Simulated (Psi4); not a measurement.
The Psi4 input:
```
memory 2 GB

molecule mol {
0 2
Br    0.000000    0.000000    0.000000
}

set {
  basis 6-311g**
  reference uks
}

energy('m06-2x')
print_variables()
```

### Question
Give the total energy at the level M06-2X/6-311G**.

### Answer
-2574.127603 Ha

### Question
What is the computed <S^2> (M06-2X/6-311G**)?

### Answer
0.753

### Question
What number of basis functions does M06-2X/6-311G** give?

### Answer
44

These values belong to the state on which the SCF converged, which isn't shown to be the lowest.
